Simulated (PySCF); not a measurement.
# Working out the electron affinity of Sr

Sr⁻ [Kr] 4d1 5s2 (2D) → Sr [Kr] 5s2 (1S). Calculation: PySCF 2.14, in aug-cc-pVQZ-X2C (9s8p6d3f2g, 102 functions); scalar relativity by spin-free X2C-1e. Frozen: [Kr]. Energies in hartree (1 hartree = 27.21139 eV):

```
            part   Sr⁻ (lower)    Sr (upper)
             UHF  -3177.332936  -3177.353660
CCSD correlation     -0.027299     -0.025807
             (T)     -0.000443      0.000000
```

Question: What does Hartree-Fock give?

Answer: (-3177.353660) − (-3177.332936) = -0.020724 hartree = -0.564 eV.

Question: What do CCSD and CCSD(T) give?

Answer: The CCSD correlation energies differ by 0.001492 hartree = 0.041 eV and the triples by 0.000443 hartree = 0.012 eV, so CCSD gives -0.523 eV and CCSD(T) -0.511 eV.

The coupled-cluster amplitudes are large, so a single reference is strained.

The configuration of this anion was assumed by filling the next shell in order. It is not the known or likely ground configuration (Ca⁻, Sr⁻ and Ba⁻, for instance, bind a p electron), so these values are not the electron affinity of the element.
